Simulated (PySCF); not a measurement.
An unknown shows these calculated signals:

¹H NMR (300 MHz, computed): δ 6.13 (m, 1H), 5.23 (m, 1H), 5.21 (m, 1H), 5.12 (m, 1H), 4.06 (s, 3H).

¹³C{¹H} NMR (computed): δ 192.2 (C), 125.1 (CH), 52.8 (CH3).

[PySCF 2.14.0 with density-fitted response routines: GFN2-xTB structure; shieldings: GIAO PBE0/pcSseg-1; no relativistic terms; no solvent model; a single conformation; equivalent nuclei averaged]

δ = σ(ref) − σ, references computed at the same level: ¹H (σref 31.72), ¹³C (σref 186.93) against TMS.

Q: Which of these does the molecule contain: a nitrile, a tert-butyl group, a (CH3)2CH unit, a non-aromatic C=C double bond, a Si–H bond?

A: 
- A nitrile: no.
- A tert-butyl group: no.
- A (CH3)2CH unit: no.
- A non-aromatic C=C double bond: yes.
- A Si–H bond: yes (δH 5.23 (m)).

The data belong to `CO[Si@@H]1C=C(F)[SiH2]O1`, C$_{3}$H$_{7}$FO$_{2}$Si$_{2}$; they needn't prove each group on their own.

Carbon signals by region: 1 in the far downfield region (above 160 ppm), 1 in the sp2 and nitrile region (100–160 ppm), 1 at 50–100 ppm. Above 160 ppm: 192.2, fully substituted alkene carbon.

Splittings by ¹⁹F in the carbon and heteronuclear signals aren't shown, as no couplings were computed. Shifts are as computed. Against solution values, carbons near 30 ppm lie about +3 ppm off and those near 130 ppm about +5 ppm. Of 1309 compounds with measured shifts, 239 miss one by over three times the rms of a fit or turn the order of signals round; such compounds aren't used in these exercises. No couplings were computed; multiplicities are counted from neighbouring protons, with m where these are inequivalent, close in shift, in a saturated or five-membered ring or joined by F or P, and br s for small geminal =CH2 splittings.

The PBE0/pcSseg-1 NMR shielding run behind this (15 atoms in its input) took 31 s on one thread of Arm Neoverse V1, with a peak memory of 0.89 GiB. The host was shared, so the time is rough.
